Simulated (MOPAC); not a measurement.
MOPAC input (MNDO):

```
MNDO PRECISE GNORM=0.05 LET XYZ UHF MS=0.5 GEO-OK AUX(PRECISION=9) THREADS=1
H3O

O     0.25400600 1    0.26960200 1    0.01038300 1
H    -0.60530200 1   -0.16674500 1   -0.00407800 1
H     0.89953500 1   -0.44384500 1   -0.02398400 1
H    -2.32628400 1   -1.54622500 1   -0.05500100 1
```

From the output:

```
                                                       MOPAC v23.2.5 Linux

          FINAL HEAT OF FORMATION =         -8.84458 KCAL/MOL =     -37.00573 KJ/MOL

          COSMO AREA              =         63.68 SQUARE ANGSTROMS
          COSMO VOLUME            =         34.36 CUBIC ANGSTROMS

          GRADIENT NORM           =          0.00334          =       0.00167 PER ATOM
          IONIZATION POTENTIAL    =         12.044334 EV
          ALPHA SOMO LUMO (EV)    =        -12.044  5.443
          BETA  SOMO LUMO (EV)    =        -12.191  0.804
          NO. OF ALPHA ELECTRONS  =          5
          NO. OF BETA  ELECTRONS  =          4
          MOLECULAR WEIGHT        =         19.0231         POINT GROUP:  Cs

          MOLECULAR DIMENSIONS (Angstroms)

            Atom       Atom       Distance
            H     4    O     1     5.85742
            H     3    H     2     1.38358
            H     3    H     4     0.00000

          SCF CALCULATIONS        =         25

   ATOM   CHEMICAL          X               Y               Z
  NUMBER   SYMBOL      (ANGSTROMS)     (ANGSTROMS)     (ANGSTROMS)

     1       O          0.61773207  *   0.47120396  *   0.01723830  *
     2       H         -0.32000687  *   0.36988726  *   0.01774049  *
     3       H          0.98569090  *  -0.39635364  *  -0.02237153  *
     4       H         -4.14689909  *  -2.93357484  *  -0.10574497  *

                             CARTESIAN COORDINATES

   1    O        0.617732065     0.471203958     0.017238299
   2    H       -0.320006870     0.369887257     0.017740493
   3    H        0.985690896    -0.396353637    -0.022371527
   4    H       -4.146899085    -2.933574840    -0.105744973

           Empirical Formula: H3 O  =     4 atoms

      MOLECULAR POINT GROUP   :   Cs

          ALPHA EIGENVALUES
 -40.03517 -19.11202 -14.47041 -12.19121 -12.04433   5.44298   6.72628

           BETA EIGENVALUES
 -40.03517 -19.11202 -14.47041 -12.19121   0.80367   5.44298   6.72628

              NET ATOMIC CHARGES AND DIPOLE CONTRIBUTIONS

  ATOM NO.   TYPE          CHARGE      No. of ELECS.   s-Pop       p-Pop
    1          O          -0.325607        6.3256     1.81311     4.51250
    2          H           0.162803        0.8372     0.83720
    3          H           0.162803        0.8372     0.83720
    4          H           0.000000        1.0000     1.00000
 DIPOLE           X         Y         Z       TOTAL
 POINT-CHG.    -0.446    -0.758    -0.031     0.879
 HYBRID        -0.458    -0.779    -0.031     0.904
 SUM           -0.903    -1.536    -0.062     1.783

          ATOMIC ORBITAL ELECTRON POPULATIONS

     Atom    s        px        py        pz
    1  O   1.81311   1.18227   1.33157   1.99866
    2  H   0.83720
    3  H   0.83720
    4  H   1.00000

                    (SZ)    =    0.500000
                    (S**2)  =    0.750000

          ATOMIC ORBITAL SPIN POPULATIONS

    Atom   Total    s     px     py     pz
         Atomic
    1  O  0.0000 -0.000  0.000  0.000  0.000
    2  H -0.0000 -0.000
    3  H -0.0000 -0.000
    4  H  1.0000  1.000

 **********************
 *                    *
 * JOB ENDED NORMALLY *
 *                    *
 **********************

 == MOPAC DONE ==
```

The geometry given is a B3LYP-D3(BJ)/def2-TZVP minimum.
